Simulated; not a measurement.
Reactions of C$_{2}$ClF$_{3}$O, SMILES `O=C(Cl)C(F)(F)F`.

Computed with an electronic-structure code on PBE0-D4/def2-TZVP structures; ΔE is electronic, products minus reactants. CBS: MP2 limit from def2 TZ/QZ plus the TZ coupled-cluster correction, frozen cores. This one scheme is used for every species, atoms too. Functionals use def2-TZVPP. Open shells (•) are unrestricted, without spin–orbit coupling. Spin–orbit coupling would lower the free atoms: a little for C, Cl, F, O. One conformer a species, not always the lowest.

| reaction | ωB97M-V (kJ/mol) | CCSD(T)/CBS(def2) (kJ/mol) |
| --- | --- | --- |
| `O=C(Cl)C(F)(F)F` → 2 C• + Cl• + 3 F• + O• | 2938 | 2909 |
| `O=C(Cl)C(F)(F)F` + CH₄ → `CC(=O)Cl` + `FC(F)F` | -37 | -41 |
| `O=C(Cl)C(F)(F)F` + `C=C` → `C=CC(=O)Cl` + `FC(F)F` | -52 | -56 |
| `O=C(Cl)C(F)(F)F` + CH₃OH → `COC(=O)C(F)(F)F` + HCl | -71 | -68 |
| `O=C(Cl)C(F)(F)F` + H₂O → `O=C(O)C(F)(F)F` + HCl | -53 | -44 |

Largest T1 diagnostic: 0.015, for `C=CC(=O)Cl`.

Wall times of runs on species here: PBE0-D4/def2-TZVP vibrational analysis (11 runs), 0.8 to 99 s each. They ran on 2 to 4 threads of various AMD EPYC and Arm Neoverse processors (where recorded), plus one NVIDIA H100 GPU for 2 of the runs. Some shared hosts and GPUs; development build.
